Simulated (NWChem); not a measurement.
# C3H4F2O; SMILES O[C@H]1CC1(F)F

```xyz
10

O      0.2730     1.8975     0.4135
C     -0.5518     0.7771     0.3608
C     -0.9019     0.1258    -1.0031
C      0.0104    -0.5357    -0.0382
F     -0.3471    -1.6777     0.5864
F      1.3449    -0.5510    -0.3210
H      1.1880     1.5949     0.2902
H     -1.3399     0.7912     1.1100
H     -1.9007    -0.2823    -1.1281
H     -0.4525     0.5710    -1.8866
```
Atoms are numbered in this order, from 1.

Computed with NWChem. Coordinates come from a B3LYP/6-31G* (spherical d) optimisation.

Problem. Predict the results for PBE0/def2-SVP. Quantities: highest occupied level (eV); orbital gap (eV); dipole (D).

Solution. 
```yaml
highest occupied level (eV): -7.78
orbital gap (eV): 9.25
dipole (D): 0.83
```
